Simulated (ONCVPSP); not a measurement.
## Pseudopotential generation for lanthanum (La): ONCV, PBEsol, scalar-relativistic.

Input for ONCVPSP 4.0.1:

```
# ATOM AND REFERENCE CONFIGURATION
# atsym  z   nc   nv     iexc    psfile
  La 57.00    9    4  -116133      upf
#
#   n    l    f
    1    0    2.00
    2    0    2.00
    2    1    6.00
    3    0    2.00
    3    1    6.00
    3    2   10.00
    4    0    2.00
    4    1    6.00
    4    2   10.00
    5    0    2.00
    5    1    6.00
    5    2    1.00
    6    0    2.00
#
# PSEUDOPOTENTIAL AND OPTIMIZATION
# lmax
    3
#
#   l,   rc,      ep,       ncon, nbas, qcut
    0    2.40    0.00    3    6    6.00
    1    2.80    0.00    3    6    4.50
    2    2.50    0.00    4    7    3.90
    3    2.40    0.27    4    9    4.90
#
# LOCAL POTENTIAL
# lloc, lpopt,  rc(5),   dvloc0
    3    5    2.40    0.00
#
# VANDERBILT-KLEINMAN-BYLANDER PROJECTORs
# l, nproj, debl
    0    2    2.40
    1    1    3.10
    2    2    3.20
    3    0    1.40
#
# MODEL CORE CHARGE
# icmod, fcfact, rcfact
    2    0.40    1.05
#
# LOG DERIVATIVE ANALYSIS
# epsh1, epsh2, depsh
   -3.00    5.00    0.02
#
# OUTPUT GRID
# rlmax, drl
    6.00    0.01
#
# TEST CONFIGURATIONS
# ncnf
    4
# nvcnf
#   n    l    f
    4
    5    0    2.00
    5    1    6.00
    5    2    1.00
    6    0    1.00
#
    4
    5    0    2.00
    5    1    6.00
    5    2    1.00
    6    0    0.00
#
    4
    5    0    2.00
    5    1    6.00
    5    2    0.00
    6    0    0.00
#
    5
    5    0    2.00
    5    1    6.00
    5    2    0.00
    6    0    2.00
    6    1    1.00
#
```

Command:

```bash
oncvpsp.x < La.dat > La.out
```

Output (shortened: citation, most of the input echo, consistency checks and plot data are left out):

```
ONCVPSP  (Optimized Norm-Conservinng Vanderbilt PSeudopotential)
scalar-relativistic version 4.0.1

#   n    l    f        energy (Ha)
    1    0    2.00    -1.4234712E+03
    2    0    2.00    -2.2661390E+02
    2    1    6.00    -2.0313106E+02
    3    0    2.00    -4.8462312E+01
    3    1    6.00    -4.0964817E+01
    3    2   10.00    -3.0187043E+01
    4    0    2.00    -9.7797262E+00
    4    1    6.00    -7.3411762E+00
    4    2   10.00    -3.8134815E+00
    5    0    2.00    -1.4313161E+00
    5    1    6.00    -8.2316012E-01
    5    2    1.00    -1.1402178E-01
    6    0    2.00    -1.3616429E-01

Reference configufation results
  iterations    25
  all-electron total energy (Ha)   -8.49000440D+03

Begin loop to  construct optimized pseudo wave functions
and semi-local pseudopoentials for all angular momenta

Calculating optimized projector #   1

 for l=   0

    Fraction of norm inside rc  0.936429
    Optimizing pswf for qcut=   6.00 a_B^-1,  ecut=  17.99 Ha
    Residual kinetic energy error=  1.19D-07 Ha

    Energy error per electron        Cutoff
         Ha          eV             Ha
         0.01000     0.27211        8.11
         0.00100     0.02721       10.73
         0.00010     0.00272       12.82
         0.00001     0.00027       14.59

Calculating optimized projector #   2

 for l=   0

    Fraction of norm inside rc  0.061109
    Optimizing pswf for qcut=   6.00 a_B^-1,  ecut=  17.99 Ha
    Residual kinetic energy error=  3.09D-08 Ha

    Energy error per electron        Cutoff
         Ha          eV             Ha
         0.01000     0.27211        6.11
         0.00100     0.02721        9.44
         0.00010     0.00272       12.02
         0.00001     0.00027       14.01

Calculating optimized projector #   1

 for l=   1

    Fraction of norm inside rc  0.930741
    Optimizing pswf for qcut=   4.51 a_B^-1,  ecut=  10.16 Ha
    Residual kinetic energy error=  4.81D-07 Ha

    Energy error per electron        Cutoff
         Ha          eV             Ha
         0.01000     0.27211        3.80
         0.00100     0.02721        5.04
         0.00010     0.00272        6.11
         0.00001     0.00027        6.98

   Wellstate for l =  2  n =  8
     eigenvalue =   3.0860
     asymptotic potential =   3.5860
     half-point radius =  4.6503

Calculating optimized projector #   1

 for l=   2

    Fraction of norm inside rc  0.416805
    Optimizing pswf for qcut=   3.90 a_B^-1,  ecut=   7.59 Ha
    Residual kinetic energy error=  3.35D-05 Ha

    Energy error per electron        Cutoff
         Ha          eV             Ha
         0.01000     0.27211        4.13
         0.00100     0.02721        5.71
         0.00010     0.00272        7.00
         0.00001     0.00027        9.45

Calculating optimized projector #   2

 for l=   2

    Fraction of norm inside rc  0.158448
    Optimizing pswf for qcut=   3.90 a_B^-1,  ecut=   7.59 Ha
    Residual kinetic energy error=  1.04D-03 Ha

    Energy error per electron        Cutoff
         Ha          eV             Ha
         0.01000     0.27211        6.57
         0.00100     0.02721        7.62
         0.00010     0.00272       13.47
         0.00001     0.00027       28.15

WARNING wellstate: localized bound state found for n= 4 l= 3
WARNING this state with energy -0.16127529
WARNING will be used for the first projector

Calculating optimized projector #   1

 for l=   3

    Fraction of norm inside rc  0.941888
    Optimizing pswf for qcut=   4.90 a_B^-1,  ecut=  12.00 Ha
    Residual kinetic energy error=  3.82D-02 Ha

    Energy error per electron        Cutoff
         Ha          eV             Ha
         0.01000     0.27211       27.99
         0.00100     0.02721       59.37
         0.00010     0.00272       75.81
         0.00001     0.00027      114.96

Construct Vanderbilt / Kleinmman-Bylander projectors

B matrix Hermiticity error, ll=   0
   1   2    8.6305E-05

  Orthonormal projector coefficients  5.1920E+00 -5.0302E+00

B matrix Hermiticity error, ll=   2
   1   2    1.3225E-04

  Orthonormal projector coefficients -5.0303E+00  3.9725E+00

Model core correction analysis
  based on d2Exc/dn_idn_j

d2excae - all-electron derivatives

   -2.564352D-02   -2.237862D-02   -9.092977D-03   -1.748658D-03
   -2.237870D-02   -2.225854D-02   -1.253267D-02   -2.804633D-03
   -9.092905D-03   -1.253241D-02   -1.752650D-02   -1.362842D-02
   -1.748575D-03   -2.804297D-03   -1.362363D-02   -2.344194D-02

d2excps - pseudofunction derivatives with no core correction

   -3.290921D-02   -2.750169D-02   -1.048054D-02   -2.449627D-03
   -2.750242D-02   -2.511547D-02   -1.312217D-02   -3.390005D-03
   -1.048070D-02   -1.312188D-02   -1.772255D-02   -1.373637D-02
   -2.449671D-03   -3.389715D-03   -1.373159D-02   -2.350926D-02

rms 2nd derivative error    2.735548E-03

amplitude prefactor, scale prefactor
   15.1540    1.1110

d2excps - pseudofunction derivatives with core correction

   -2.499402D-02   -2.201627D-02   -9.782712D-03   -1.641703D-03
   -2.201644D-02   -2.138256D-02   -1.272433D-02   -2.810010D-03
   -9.782729D-03   -1.272404D-02   -1.775581D-02   -1.364302D-02
   -1.641607D-03   -2.809669D-03   -1.363824D-02   -2.343212D-02

rms 2nd derivative error    3.994385E-04

Pseudoatom total energy  -32.046865

Diagnostic tests using Vanderbilt-Kleinman-Bylander pseudopotentials
  1 or more projectors used as specified by nproj input data

   l    rcore       rmatch      e in        delta e   norm test  slope test

   0   2.4025299   2.4754759  -1.4313161   0.0000028   1.0001688   1.0001669
   0   2.4025299   2.4754759  -0.1361643   0.0000021   1.0000275   1.0000116

   1   2.8068312   2.8920527  -0.8231601   0.0000008   1.0000008   1.0000019

   2   2.5052707   2.5813362  -0.1140218   0.0000005   1.0000403   1.0000427
   2   2.5052707   2.5813362   3.0859782   0.0000503   0.9998250   0.9998250

   3   2.4025299   2.4754759  -0.1612753  -0.0000002   0.9999989   1.0000025

 Testing for bound ghosts
   n   l    E NL Schr. Eq   E Basis Diag.   E Cutoff

       0                       -7.249132     22.28  WARNING - GHOST(-)
   1   0       -1.431313       -1.410741     22.28
   2   0       -0.136162       -0.111279     22.28

   2   1       -0.823159       -0.776988     12.80

   3   2       -0.114021       -0.105786     40.99

 Testing for highly-localized positive-energy ghosts
       l    <radius>/rc     E Basis Diag.   E Cutoff

       1        0.251875       -0.605669     12.80  WARNING - GHOST(+)

       1        0.903067        4.823838     12.80  WARNING - GHOST(+)

       2        0.550153        3.410967     40.99  WARNING - GHOST(+)

Test configuration 0

   n   l     f        eae           eps        diff
   1   0  2.0000-1423.47120850
   2   0  2.0000 -226.61389633
   2   1  6.0000 -203.13106047
   3   0  2.0000  -48.46231154
   3   1  6.0000  -40.96481728
   3   2 10.0000  -30.18704293
   4   0  2.0000   -9.77972624
   4   1  6.0000   -7.34117624
   4   2 10.0000   -3.81348155
   5   0  2.0000   -1.43131611   -1.43131329    2.82D-06
   5   1  6.0000   -0.82316012   -0.82315928    8.40D-07
   5   2  1.0000   -0.11402178   -0.11402127    5.06D-07
   6   0  2.0000   -0.13616429   -0.13616223    2.06D-06

    Total energies and differences
      AE_ref= -8.49000440D+03  AE_tst= -8.49000440D+03  dif=  0.00D+00
      PS_ref= -3.20468648D+01  PS_tst= -3.20468648D+01  dif=  5.68D-13
      PSP excitation error= -5.68D-13

Test configuration 1

   n   l     f        eae           eps        diff
   1   0  2.0000-1423.68818955
   2   0  2.0000 -226.83009666
   2   1  6.0000 -203.34729219
   3   0  2.0000  -48.67852976
   3   1  6.0000  -41.18103484
   3   2 10.0000  -30.40322640
   4   0  2.0000   -9.99566334
   4   1  6.0000   -7.55704826
   4   2 10.0000   -4.02918585
   5   0  2.0000   -1.64585206   -1.64578119    7.09D-05
   5   1  6.0000   -1.03697154   -1.03690567    6.59D-05
   5   2  1.0000   -0.31344216   -0.31339378    4.84D-05
   6   0  1.0000   -0.30768502   -0.30767510    9.92D-06

    Total energies and differences
      AE_ref= -8.49000440D+03  AE_tst= -8.48978392D+03  dif=  2.20D-01
      PS_ref= -3.20468648D+01  PS_tst= -3.18263551D+01  dif=  2.21D-01
      PSP excitation error= -2.91D-05

Test configuration 2

   n   l     f        eae           eps        diff
   1   0  2.0000-1423.94212535
   2   0  2.0000 -227.08295197
   2   1  6.0000 -203.60018336
   3   0  2.0000  -48.93130754
   3   1  6.0000  -41.43381071
   3   2 10.0000  -30.65597537
   4   0  2.0000  -10.24775846
   4   1  6.0000   -7.80901341
   4   2 10.0000   -4.28084273
   5   0  2.0000   -1.89461073   -1.89491075   -3.00D-04
   5   1  6.0000   -1.28345931   -1.28372446   -2.65D-04
   5   2  1.0000   -0.53877599   -0.53891592   -1.40D-04

    Total energies and differences
      AE_ref= -8.49000440D+03  AE_tst= -8.48938526D+03  dif=  6.19D-01
      PS_ref= -3.20468648D+01  PS_tst= -3.14276167D+01  dif=  6.19D-01
      PSP excitation error= -1.10D-04

Test configuration 3

   n   l     f        eae           eps        diff
   1   0  2.0000-1424.33436387
   2   0  2.0000 -227.47919447
   2   1  6.0000 -203.99620033
   3   0  2.0000  -49.32533075
   3   1  6.0000  -41.82783096
   3   2 10.0000  -31.05055195
   4   0  2.0000  -10.63779778
   4   1  6.0000   -8.19867327
   4   2 10.0000   -4.66989787
   5   0  2.0000   -2.26795020   -2.27089477   -2.94D-03
   5   1  6.0000   -1.64508459   -1.64840136   -3.32D-03

    Total energies and differences
      AE_ref= -8.49000440D+03  AE_tst= -8.48869041D+03  dif=  1.31D+00
      PS_ref= -3.20468648D+01  PS_tst= -3.07313736D+01  dif=  1.32D+00
      PSP excitation error= -1.51D-03

Test configuration 4

psatom: WARNING lschvkbb convergence error n,l,iter=   3   1   2
ea(ii),et,emin,emax -2.231555E-01 -2.008399E-01 -2.008399E-01 -2.008399E-01
run_config: WARNING for fully non-local PS atom, stg. 2
 WARNING no output for configuration 5
```

Note: ghosts flagged at negative energy: s at -197.3 eV, p at -16.5 eV; GHOST(+) flagged for d at 92.8 eV, p at 131.3 eV. A true bound ghost makes a file unfit for plane-wave use.

The run took about 3.6 s on one core of a shared server CPU.
